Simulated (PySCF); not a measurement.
Finite-field polarisability of Cd²⁺ (cadmium, charge +2)

[Kr] 4d10, closed-shell 1S. Calculation: PySCF 2.14, in x2c-TZVPPall with one added diffuse shell each of s, p, d, f type (9s7p7d3f1g, 95 functions); the spin-free X2C one-electron Hamiltonian (Gaussian nucleus). Frozen: [Kr]. Energy changes in a uniform field (μhartree):

| axis | F (au) | HF | MP2 | CCSD | CCSD(T) |
| --- | --- | --- | --- | --- | --- |
| x | 0.0064 | -100.797 | -105.247 | -103.673 | -104.543 |
| x | 0.0128 | -403.255 | -421.071 | -414.770 | -418.255 |

Question: Derive α along x at CCSD(T) from the two fields.

Answer: With ΔE = −αF²/2 − γF⁴/24, α = −(16 ΔE(F) − ΔE(2F))/(6F²) = 5.104 bohr³.

Question: And the mean polarisability at each level?

Answer: HF 4.921, MP2 5.139, CCSD 5.062, CCSD(T) 5.104 bohr³.
